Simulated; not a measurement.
Geometry optimisation, RKS B3LYP-D4/6-31G*.

input.yaml

```yaml
crystal:
  periodic: [false, false, false]
  atoms:
    - { symbol: Al, position_ang: [0.019641, 0.709742, -0.450691] }
    - { symbol: Cl, position_ang: [0.001052, 0.121567, 2.929475] }
    - { symbol: C, position_ang: [1.736406, 0.001815, -1.085718] }
    - { symbol: H, position_ang: [1.716939, -1.093109, -1.165627] }
    - { symbol: H, position_ang: [1.952762, 0.381165, -2.095604] }
    - { symbol: H, position_ang: [2.585813, 0.280815, -0.450887] }
    - { symbol: C, position_ang: [-1.715036, 0.025282, -1.067612] }
    - { symbol: H, position_ang: [-1.896648, -0.994951, -0.701463] }
    - { symbol: H, position_ang: [-2.567939, 0.640532, -0.757079] }
    - { symbol: H, position_ang: [-1.73109, -0.035929, -2.164811] }
    - { symbol: H, position_ang: [0.034286, 1.961813, 0.509746] }
    - { symbol: H, position_ang: [0.018215, 1.266259, 2.233772] }
basis:
  gaussian: { orbitals: "6-31G*" }
hamiltonian:
  xc: b3lyp
  dispersion: d4
relax:
  f_tol: 0.03
  max_steps: 50
```

Run as:

```bash
$ dft run input.yaml --threads 2 --pin off --max-ram 3072MiB --backend cpu --events-out ev --progress --plain --runs-dir out
```

**Question.** Where does it end, and by what steps?

**Answer.** It converged. The force dipped under the threshold on the way, but the program's further checks kept it going. After 22 steps the energy has fallen by 0.090 eV; Cl2 moved furthest, 0.72 Å.

```
step  energy less start (eV)  largest force component (eV/Å)  accepted
   0                  0.0000                           0.776       yes
   1                 -0.0188                           0.212       yes
   2                 -0.0108                           0.811        no
   3                 -0.0243                           0.282       yes
   4                 -0.0338                           0.082       yes
   5                 -0.0407                           0.385       yes
   6                 -0.0458                           0.530       yes
   7                 -0.0671                           0.096       yes
   8                 -0.0722                           0.157       yes
   9                 -0.0467                           1.251        no
  10                 -0.0784                           0.049       yes
  11                 -0.0806                           0.411       yes
  12                 -0.0819                           0.136       yes
  13                 -0.0859                           0.119       yes
  14                 -0.0878                           0.008       yes
  15                 -0.0841                           0.325        no
  16                 -0.0885                           0.024       yes
  17                 -0.0875                           0.188        no
  18                 -0.0892                           0.017       yes
  19                 -0.0895                           0.059       yes
  20                 -0.0897                           0.045       yes
  21                 -0.0899                           0.035       yes
  22                 -0.0900                           0.022       yes
```

```xyz
12
Properties=species:S:1:pos:R:3
Al 0.022 0.800 -0.488
Cl -0.009 0.009 2.222
C 1.732 -0.039 -0.984
H 1.688 -1.136 -0.953
H 2.018 0.234 -2.010
H 2.557 0.279 -0.334
C -1.707 0.011 -1.004
H -1.701 -1.086 -0.943
H -2.536 0.374 -0.384
H -1.957 0.264 -2.045
H 0.042 2.304 0.073
H 0.005 1.250 2.582
```

Whether the end is a true minimum wasn't checked by a vibrational analysis.

Run time: 2.4 min on 2 threads of Intel(R) Xeon(R) Processor @ 2.50GHz (Skylake/Cascade Lake), with other jobs on the host, peak memory 0.19 GiB.
